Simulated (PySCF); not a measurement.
C$_{3}$H$_{3}$, charge +1, singlet, at a GFN2-xTB geometry (a state made from the parent by changing its charge). Base run: CAMB3LYP/6-31G, TDA (PySCF).

The PySCF input:
```python
from pyscf import gto, scf, dft, tdscf

mol = gto.Mole()
mol.atom = '''
    C     1.30950790   -0.18973631    0.15255835
    C     0.09875007   -0.01777346    0.01378330
    C    -1.21386775    0.17535564   -0.14107214
    H     2.36095844   -0.32462648    0.26357392
    H    -1.58646934    1.02770287   -0.70948124
    H    -1.94083038   -0.51015160    0.29429026
'''
mol.basis = '6-31g'
mol.charge = 1
mol.verbose = 3
mol.build()

mf = dft.RKS(mol)
mf.xc = 'camb3lyp'
mf.kernel()
td = mf.TDA()
td.nstates = 5
td.kernel()
td.analyze()
```

The base run was repeated with changes; each row names its change, and settings that it needs were set with it.

| change | first excitation (eV) | oscillator strength of the first | second (eV) | core-seconds (rough) |
|---|---|---|---|---|
| base | 2.32 | 0.000 | 5.91 | 20 |
| functional = bhandhlyp | 2.42 | 0.000 | 5.86 | 10 |
| basis = 6-31G* | 2.26 | 0.000 | 5.79 | 20 |
| functional = blyp | 2.26 | 0.000 | 6.09 | 10 |
| states = triplets | 1.84 | - | 2.75 | 20 |
| functional = wb97x | 2.38 | 0.000 | 5.83 | 10 |
| functional = pbe0 | 2.33 | 0.000 | 6.02 | 10 |
| basis = aug-cc-pVDZ | 2.25 | 0.000 | 5.72 | 90 |
| functional = lc_wpbe | 2.35 | 0.000 | 5.84 | 20 |
| nstates = 2 | 2.32 | 0.000 | 5.91 | 10 |
| basis = def2-SVP | 2.26 | 0.000 | 5.76 | 30 |

An iterative solver can miss low states, so a row lists the states that it found.
